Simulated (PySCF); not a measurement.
A PySCF script (with the pyscf-properties extension) for the NMR shieldings of `[F][GeH2][C](Cl)(Cl)CCl`, C2H4Cl3FGe, on a GFN2-xTB geometry:

```python
import basis_set_exchange as bse
import numpy as np
from pyscf import gto, dft
from pyscf.prop import nmr

atoms = """
F     1.033702    0.463192    1.989365
Ge    1.496293    0.049784    0.356762
C    -0.245384   -0.564567   -0.444472
Cl   -0.018662   -0.607964   -2.206352
Cl   -0.578498   -2.209335    0.128919
C    -1.403628    0.330946   -0.096363
Cl   -0.838947    1.989339   -0.320898
H     2.407807   -1.127509    0.546759
H     2.093696    1.301200   -0.211038
H    -1.662075    0.212030    0.957085
H    -2.278880    0.165554   -0.725731
"""
names = dict.fromkeys(["F", "Ge", "C", "Cl", "H"], "pcSseg-1")
basis = {el: gto.basis.parse(bse.get_basis(n, elements=[el], fmt="nwchem")) for el, n in names.items()}
mol = gto.M(atom=atoms, basis=basis, charge=0, verbose=0)
mf = dft.RKS(mol, xc="PBE0")
mf.grids.level = 2
mf.grids.alignment = dft.numint.BLKSIZE   # the property module wants whole blocks of grid points
mf.conv_tol = 1e-9
mf.kernel()

calc = nmr.RKS(mf)   # GIAO
C = mf.mo_coeff
Co = C[:, mf.mo_occ > 0]
resp = mf.gen_response(singlet=True, hermi=2)
def vind(x):   # induced exchange potential for any number of trial vectors
    d = np.einsum("pi,xij,qj->xpq", C, 2 * x.reshape(-1, C.shape[1], Co.shape[1]), Co, optimize=True)
    return np.einsum("xpq,pi,qj->xij", resp(d - d.transpose(0, 2, 1)), C, Co, optimize=True).ravel()
mo1, _ = nmr.rhf.solve_mo1(calc, with_cphf=vind)
sigma = calc.kernel(mo1)
for i, s in enumerate(sigma):   # ppm
    w = np.linalg.eigvalsh((s + s.T) / 2)
    print("%2d %-2s iso %8.1f  s11 %8.1f  s22 %8.1f  s33 %8.1f" % (i, mol.atom_pure_symbol(i), w.mean(), *w))
```

Question: Give the expected output.

Answer: 
```
 0 F  iso    408.7  s11    365.2  s22    396.6  s33    464.3
 1 Ge iso   1328.8  s11   1223.6  s22   1358.1  s33   1404.6
 2 C  iso     97.4  s11     69.3  s22    101.6  s33    121.3
 3 Cl iso    683.3  s11    447.1  s22    599.1  s33   1003.6
 4 Cl iso    642.5  s11    377.0  s22    574.1  s33    976.3
 5 C  iso    127.2  s11    104.8  s22    124.4  s33    152.3
 6 Cl iso    801.2  s11    596.2  s22    789.5  s33   1018.0
 7 H  iso     26.4  s11     20.1  s22     21.6  s33     37.5
 8 H  iso     25.7  s11     19.2  s22     21.8  s33     36.2
 9 H  iso     27.3  s11     22.7  s22     27.4  s33     31.9
10 H  iso     27.6  s11     22.5  s22     27.3  s33     33.0
```

These numbers come from an equivalent density-fitted implementation of the same equations, which agrees with the script to about 0.01 ppm for H and up to a few tenths of a ppm for heavy atoms, so last digits may differ.

Relativistic effects, spin–orbit coupling among them, are left out; they matter for Ge and for the light atoms bonded to it.

Size and cost of the density-fitted run: 184 basis functions, 68 s wall time on 1 thread of an Arm Neoverse N1, shared host; peak memory 0.77 GiB.
